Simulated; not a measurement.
Species: AsO, charge 0, doublet. AsO (SMILES O=[As], doublet).
B3LYP-D3(BJ)/def2-TZVP minimum from the program:
```
As
O 1 1.6262
```
Charge 0, spin multiplicity 2.

Property: atomisation energy (electronic, to ground-state atoms), in kcal/mol. Open shells are spin-unrestricted; no spin-orbit coupling. Correlated methods leave the cores frozen (noble-gas shells, and filled d and f shells in the p block). No relativity. CBS(X,Y): correlation extrapolated as X^-3, Hartree-Fock from the larger set (Q,5: extrapolated as (X+1)exp(-9√X)). A bracket is a step between two methods taken in the basis named. Double hybrids freeze cores in their MP2 part. The UHF reference of AsO (O=[As], doublet) is spin-contaminated (<S^2> up to 0.47 over the pure value in the sets run). The determinant of AsO (O=[As], doublet) is a saddle point of the SCF energy; a lower one exists, which strains HF and MP2.

CCSD(T)/CBS(cc-pVQZ,cc-pV5Z) + [CCSDT(Q) - CCSD(T)]/cc-pVQZ + [CCSDTQ - CCSDT(Q)]/cc-pVDZ gives 114.5 kcal/mol.

Task: How far off this value is PBE/def2-TZVPD, in which direction, and which of these levels come nearer: r2SCAN/def2-TZVPD, PBE0/def2-TZVPD, wB97M-V/def2-TZVPD, B2PLYP/def2-TZVPD, CCSD(T)/CBS(cc-pVQZ,cc-pV5Z)?

Result: PBE gives 127.9 kcal/mol, 13.4 kcal/mol above it. Differences of the others: r2SCAN/def2-TZVPD 1.0; PBE0/def2-TZVPD -4.6; wB97M-V/def2-TZVPD -1.1; B2PLYP/def2-TZVPD 2.8; CCSD(T)/CBS(cc-pVQZ,cc-pV5Z) -0.2 kcal/mol. Nearer than PBE: r2SCAN/def2-TZVPD, PBE0/def2-TZVPD, wB97M-V/def2-TZVPD, B2PLYP/def2-TZVPD, CCSD(T)/CBS(cc-pVQZ,cc-pV5Z).
